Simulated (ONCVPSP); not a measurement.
**PBEsol ONCV dataset for mendelevium, fully relativistic all-electron reference.**

* Element: Md
* Generator: ONCVPSP 4.0.1
* Type: optimised norm-conserving Vanderbilt (ONCV)
* Functional: PBEsol
* Relativity: fully relativistic
* Frozen core: [Xe] 4f14 5d10
* Valence charge: 23
* Reference configuration: 5f13 6s2 6p6 7s1 7p1
* Partial waves: 6s+7s: rc 2.20 bohr, ncon 3, nbas 6, qcut 7.2 1/bohr, 2 projectors; 6p+7p: rc 2.40 bohr, ncon 4, nbas 9, qcut 5.4 1/bohr, 2 projectors; d scattering state at 0.42 Ha: rc 2.30 bohr, ncon 5, nbas 8, qcut 5 1/bohr, 3 projectors, debl 0.5 Ha; 5f: rc 0.95 bohr, ncon 4, nbas 7, qcut 13.3 1/bohr, 1 projector
* Local potential: polynomial inside 0.95 bohr (lpopt 5, dvloc0 0 Ha)
* Core correction: polynomial model core, fcfact 0.4

Open shells are filled in proportion to 2j + 1.

In the d channel the program set the typed energies aside and used 0.050, 0.550, 1.050 Ha (j = l + 1/2; the other j can differ).

All-electron outer shells of the reference configuration (PBEsol, scalar-relativistic, ld1.x):

```
shell  level (eV)  outermost node (bohr)  outermost maximum (bohr)
   5d     -143.45                   0.37                      0.67
   6s      -64.17                   0.65                      1.12
   6p      -27.37                   0.75                      1.38
   5f       -7.44                   0.36                      0.81
   7s       -5.31                   1.47                      3.03
   7p       -1.65                   1.95                      4.82
```

What the tests gave:

```json
{"Cutoffs needed": "90 Ha and 205 Ha (the cutoffs (Ha) at which the residual kinetic energy of the hardest occupied pseudo-wave falls to 1 and 0.1 mHa per electron)", "Ghost test": "ghosts flagged at negative energy: s at -384.3 eV, p3/2 at -155.0 eV, p1/2 at -71.6 eV; GHOST(+) flagged for d5/2 at 68.1 eV, d3/2 at 97.3 eV; a true bound ghost makes a file unfit for plane-wave use", "Largest excitation error": "-37 meV (all-electron minus pseudo) for 5f13 6s1 6p6 7s2 7p0, out of 4 test configurations", "rms error of d²Exc/dni dnj": "4.74 mHa without and 1.89 mHa with the model core"}
```

Generation and tests took about 9.7 s on one core of a shared server CPU.
